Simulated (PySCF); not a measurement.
Isomers of C6H9NSi, one GFN2-xTB conformer each. Single-point energies are computed at PBE0/pcSseg-1 (PySCF, gas phase, no added dispersion term), electronic only.

| SMILES | GFN2-xTB relative energy (kcal/mol) |
| --- | --- |
| C=C/C=C(\C)[SiH2]C#N | 62.3 |
| C1=C[SiH2]N(C2=CC2)C1 | 47.4 |
| N#CC[C@@H]1C=CC[SiH2]1 | 36.4 |
| [SiH3]Cc1ccccn1 | 0.0 |
| [H]/N=C\C(=C)C#C[SiH2]C | 73.9 |
| C=C(C#N)[C@@H]1[SiH2][C@@H]1C | 65.4 |
| C=C[SiH2]CC(=C)C#N | 65.0 |

Conformers: `[CH2:1]=[CH:2]/[CH:3]=[C:4](\[CH3:5])[SiH2:6][C:7]#[N:8]` with C1–C2–C3–C4 180°, C3–C4–Si6–C7 122°; `[CH:1]1=[CH:2][SiH2:3][N:4]([C:5]2=[CH:6][CH2:7]2)[CH2:8]1` with Si3–N4–C5–C6 0°; `[N:1]#[C:2][CH2:3][C@@H:4]1[CH:5]=[CH:6][CH2:7][SiH2:8]1` with C2–C3–C4–C5 -64°; `[SiH3:1][CH2:2][c:3]1[cH:4][cH:5][cH:6][cH:7][n:8]1` with Si1–C2–C3–C4 -87°; `[H]/[N:8]=[CH:7]\[C:2](=[CH2:1])[C:3]#[C:4][SiH2:5][CH3:6]` with C1–C2–C7–N8 180°; `[CH2:1]=[C:2]([C:3]#[N:4])[C@@H:5]1[SiH2:6][C@@H:7]1[CH3:8]` with C1–C2–C5–Si6 -147°; `[CH2:1]=[CH:2][SiH2:3][CH2:4][C:5](=[CH2:6])[C:7]#[N:8]` with C1–C2–Si3–C4 -124°, C2–Si3–C4–C5 -59°, Si3–C4–C5–C6 100°.

Problem. What does PBE0/pcSseg-1 give for the same structures?

Solution. 
```json
{"SMILES": "[SiH3]Cc1ccccn1", "PBE0/pcSseg-1 E (Eh)": "-577.77899", "PBE0/pcSseg-1 (kcal/mol)": "0.0", "GFN2-xTB (kcal/mol)": "0.0", "point group": "C1"}
{"SMILES": "N#CC[C@@H]1C=CC[SiH2]1", "PBE0/pcSseg-1 E (Eh)": "-577.74997", "PBE0/pcSseg-1 (kcal/mol)": "18.2", "GFN2-xTB (kcal/mol)": "36.4", "point group": "C1"}
{"SMILES": "C=C/C=C(\\C)[SiH2]C#N", "PBE0/pcSseg-1 E (Eh)": "-577.73352", "PBE0/pcSseg-1 (kcal/mol)": "28.5", "GFN2-xTB (kcal/mol)": "62.3", "point group": "C1"}
{"SMILES": "C=C[SiH2]CC(=C)C#N", "PBE0/pcSseg-1 E (Eh)": "-577.71856", "PBE0/pcSseg-1 (kcal/mol)": "37.9", "GFN2-xTB (kcal/mol)": "65.0", "point group": "C1"}
{"SMILES": "C=C(C#N)[C@@H]1[SiH2][C@@H]1C", "PBE0/pcSseg-1 E (Eh)": "-577.69858", "PBE0/pcSseg-1 (kcal/mol)": "50.5", "GFN2-xTB (kcal/mol)": "65.4", "point group": "C1"}
{"SMILES": "[H]/N=C\\C(=C)C#C[SiH2]C", "PBE0/pcSseg-1 E (Eh)": "-577.69549", "PBE0/pcSseg-1 (kcal/mol)": "52.4", "GFN2-xTB (kcal/mol)": "73.9", "point group": "Cs"}
{"SMILES": "C1=C[SiH2]N(C2=CC2)C1", "PBE0/pcSseg-1 E (Eh)": "-577.69073", "PBE0/pcSseg-1 (kcal/mol)": "55.4", "GFN2-xTB (kcal/mol)": "47.4", "point group": "Cs"}
```

Both levels put the same isomer lowest; measured from each level's own lowest isomer, the values differ by up to 33.8 kcal/mol (C=C/C=C(\C)[SiH2]C#N: 62.3 against 28.5). As drawn, the lowest has an aromatic ring, which the highest lacks; the highest has a three-membered ring and a C=C bond outside aromatic rings, which the lowest lacks. Neighbours under 2.5 kcal/mol apart (C=C(C#N)[C@@H]1[SiH2][C@@H]1C and [H]/N=C\C(=C)C#C[SiH2]C) can change places with a better method, another conformer or zero-point energy.

Problem. Which frontier levels, dipoles and rotational constants go with these structures?

Solution. 
```json
{"SMILES": "[SiH3]Cc1ccccn1", "HOMO (eV, PBE0/pcSseg-1)": "-7.17", "LUMO (eV)": "-0.69", "dipole (D)": "1.81", "A, B, C (MHz)": "4027, 1051, 948.2"}
{"SMILES": "N#CC[C@@H]1C=CC[SiH2]1", "HOMO (eV, PBE0/pcSseg-1)": "-7.54", "LUMO (eV)": "0.09", "dipole (D)": "4.32", "A, B, C (MHz)": "3749, 1065, 878.7"}
{"SMILES": "C=C/C=C(\\C)[SiH2]C#N", "HOMO (eV, PBE0/pcSseg-1)": "-7.11", "LUMO (eV)": "-1.52", "dipole (D)": "4.19", "A, B, C (MHz)": "3599, 751.0, 720.7"}
{"SMILES": "C=C[SiH2]CC(=C)C#N", "HOMO (eV, PBE0/pcSseg-1)": "-7.70", "LUMO (eV)": "-1.44", "dipole (D)": "4.29", "A, B, C (MHz)": "2911, 958.0, 863.7"}
{"SMILES": "C=C(C#N)[C@@H]1[SiH2][C@@H]1C", "HOMO (eV, PBE0/pcSseg-1)": "-6.86", "LUMO (eV)": "-1.27", "dipole (D)": "3.63", "A, B, C (MHz)": "2244, 1374, 1268"}
{"SMILES": "[H]/N=C\\C(=C)C#C[SiH2]C", "HOMO (eV, PBE0/pcSseg-1)": "-7.41", "LUMO (eV)": "-1.83", "dipole (D)": "1.98", "A, B, C (MHz)": "3154, 774.1, 628.5"}
{"SMILES": "C1=C[SiH2]N(C2=CC2)C1", "HOMO (eV, PBE0/pcSseg-1)": "-5.66", "LUMO (eV)": "-0.29", "dipole (D)": "2.07", "A, B, C (MHz)": "3826, 1277, 980.5"}
```

Run times: 7 timed runs behind this (PBE0/pcSseg-1 NMR shielding; inputs of 17 atoms) needed 29 to 90 s of wall time each (median 36 s), on one thread of various Arm Neoverse and Intel Xeon processors (where recorded). Some hosts were shared with other jobs, which can slow a run.
